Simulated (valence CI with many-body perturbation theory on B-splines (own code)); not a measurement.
# Hs⁹⁵⁺: E2, M1 decay

Computed by configuration interaction combined with many-body perturbation theory (CI+MBPT): three valence electrons over a frozen Dirac-Fock core [Ne], a basis of 11 s, 11 p, 10 d, 8 f, 5 g, 2 h functions for each j, with the one-electron correlation potential Σ1, the two-electron term Σ2, the three-electron term Σ3, Breit, model QED; selected CI, second order for the rest, scaled by the run's own slope (own B-spline code, finite nucleus).

The last digits are not significant, and no measured levels were compared; by estimate large intervals hold to a few tenths of a per cent, small ones and those within an open d or f shell to about a per cent.

Lines 1 to 35 of 35 in falling wavelength, among levels below 740.25 Ry, chosen from the decays that carry over 1 % of a level's rate. Wavelengths and rates use the calculated energies. Electric multipoles are in the length gauge with retardation, E1 and E2 with the static RPA response of the core. M1 uses the relativistic operator with retardation. S is in atomic units (e²a₀⁴ for E2 and M2, e²a₀⁶ for E3), for M1 in squared Bohr magnetons. Weak lines are less certain than strong ones. Lines between different terms over intervals too small for the method are left out, as are lines whose strength nearly cancels. Where a level lies close to another of its J and parity, the split of strength between their lines is uncertain. The highest levels of a list are the least certain.

Levels are named by their leading jj configuration (3d3/2^4 stands for four electrons in 3d with j = 3/2), which in mixed levels can hold well under half, so a name can repeat and another be missing. Letters in brackets count levels of one name in rising energy.

| λ vac (Å) | Upper | Lower | Type | A (s⁻¹) | S (a.u.) |
| --- | --- | --- | --- | --- | --- |
| 5.156 | (3s 3p3/2 3d5/2) J=9/2 | (3s 3p1/2 3d5/2) J=7/2 | M1 | 5.95e+10 | 3.02e+00 |
| 5.156 | (3s 3p3/2 3d5/2) J=9/2 | (3s 3p1/2 3d5/2) J=7/2 | E2 | 3.63e+09 | 1.18e-04 |
| 5.148 | (3s 3p1/2 3p3/2) J=3/2 [a] | (3s 3p1/2^2) J=1/2 | M1 | 6.18e+10 | 1.25e+00 |
| 5.100 | (3s 3p3/2 3d5/2) J=9/2 | (3s 3p1/2 3d5/2) J=5/2 [a] | E2 | 6.94e+09 | 2.14e-04 |
| 5.083 | (3s 3p1/2 3p3/2) J=5/2 | (3s 3p1/2^2) J=1/2 | E2 | 9.30e+09 | 1.69e-04 |
| 5.033 | (3s^2 3p3/2) J=3/2 | (3s^2 3p1/2) J=1/2 | M1 | 5.96e+10 | 1.13e+00 |
| 5.033 | (3s^2 3p3/2) J=3/2 | (3s^2 3p1/2) J=1/2 | E2 | 1.14e+10 | 1.31e-04 |
| 5.007 | (3s 3p3/2 3d5/2) J=1/2 | (3s 3p1/2 3d5/2) J=3/2 | M1 | 6.05e+10 | 5.63e-01 |
| 4.049 | (3s 3p1/2 3d3/2) J=3/2 [a] | (3s^2 3p1/2) J=1/2 | E2 | 5.52e+09 | 2.14e-05 |
| 4.005 | (3s 3p1/2 3d3/2) J=5/2 | (3s^2 3p1/2) J=1/2 | E2 | 2.28e+10 | 1.26e-04 |
| 3.967 | (3p1/2^2 3d3/2) J=3/2 | (3s 3p1/2^2) J=1/2 | E2 | 3.49e+10 | 1.23e-04 |
| 3.458 | (3p1/2 3d3/2 3d5/2) J=7/2 [a] | (3s 3p1/2 3d3/2) J=5/2 | E2 | 4.60e+10 | 1.63e-04 |
| 3.457 | (3p1/2 3d5/2^2) J=9/2 | (3s 3p1/2 3d5/2) J=5/2 [b] | E2 | 5.37e+10 | 2.37e-04 |
| 3.451 | (3p1/2 3d5/2^2) J=3/2 | (3s 3p1/2 3d5/2) J=3/2 | E2 | 7.84e+10 | 1.37e-04 |
| 3.446 | (3s 3d5/2^2) J=7/2 | (3s^2 3d5/2) J=5/2 | E2 | 1.46e+11 | 5.07e-04 |
| 3.442 | (3p1/2 3d5/2^2) J=5/2 | (3s 3p1/2 3d5/2) J=5/2 [b] | E2 | 9.43e+10 | 2.44e-04 |
| 3.441 | (3p1/2 3d5/2^2) J=9/2 | (3s 3p1/2 3d5/2) J=7/2 | E2 | 8.70e+10 | 3.75e-04 |
| 3.439 | (3s 3p1/2 3d5/2) J=5/2 [b] | (3s^2 3p1/2) J=1/2 | E2 | 8.18e+10 | 2.11e-04 |
| 3.438 | (3s 3d5/2^2) J=3/2 | (3s^2 3d5/2) J=5/2 | E2 | 1.22e+11 | 2.09e-04 |
| 3.437 | (3p1/2 3d3/2 3d5/2) J=9/2 | (3s 3p1/2 3d3/2) J=5/2 | E2 | 6.69e+10 | 2.86e-04 |
| 3.435 | (3s 3p1/2 3d5/2) J=3/2 | (3s^2 3p1/2) J=1/2 | E2 | 8.91e+10 | 1.52e-04 |
| 3.425 | (3p1/2^2 3d5/2) J=5/2 | (3s 3p1/2^2) J=1/2 | E2 | 7.06e+10 | 1.78e-04 |
| 3.425 | (3p1/2 3d5/2^2) J=7/2 | (3s 3p1/2 3d5/2) J=5/2 [a] | E2 | 8.77e+10 | 2.95e-04 |
| 3.423 | (3s 3p3/2 3d5/2) J=1/2 | (3s^2 3p3/2) J=3/2 | E2 | 8.89e+10 | 7.46e-05 |
| 3.411 | (3p1/2 3d3/2 3d5/2) J=3/2 [a] | (3s 3p1/2 3d3/2) J=3/2 [a] | E2 | 5.57e+10 | 9.19e-05 |
| 3.410 | (3s 3d5/2^2) J=1/2 | (3s^2 3d5/2) J=5/2 | E2 | 7.86e+10 | 6.47e-05 |
| 3.408 | (3p1/2 3d5/2^2) J=1/2 | (3s 3p1/2 3d5/2) J=3/2 | E2 | 6.04e+10 | 4.96e-05 |
| 3.405 | (3p1/2 3d3/2 3d5/2) J=1/2 | (3s 3p1/2 3d3/2) J=3/2 [a] | E2 | 6.29e+10 | 5.14e-05 |
| 3.404 | (3p1/2 3d5/2^2) J=1/2 | (3s 3p1/2 3d5/2) J=5/2 [b] | E2 | 8.14e+10 | 6.64e-05 |
| 2.128 | (3s^2 4p1/2) J=1/2 | (3s^2 3p3/2) J=3/2 | E2 | 2.14e+12 | 1.67e-04 |
| 1.818 | (3s^2 4p3/2) J=3/2 | (3s^2 3p3/2) J=3/2 | E2 | 1.26e+12 | 8.95e-05 |
| 1.336 | (3s^2 4p3/2) J=3/2 | (3s^2 3p1/2) J=1/2 | E2 | 1.27e+12 | 1.93e-05 |
| 1.282 | (3s 3p1/2 4f5/2) J=3/2 | (3s 3p1/2^2) J=1/2 | E2 | 1.92e+13 | 2.37e-04 |
| 1.280 | (3s 3p1/2 4d3/2) J=3/2 [a] | (3s^2 3p1/2) J=1/2 | E2 | 2.68e+12 | 3.29e-05 |
| 1.279 | (3s^2 4f5/2) J=5/2 | (3s^2 3p1/2) J=1/2 | E2 | 1.74e+13 | 3.20e-04 |

The run behind this took 89 s (wall time) on one thread of Arm Neoverse V1. The host was shared with other jobs.
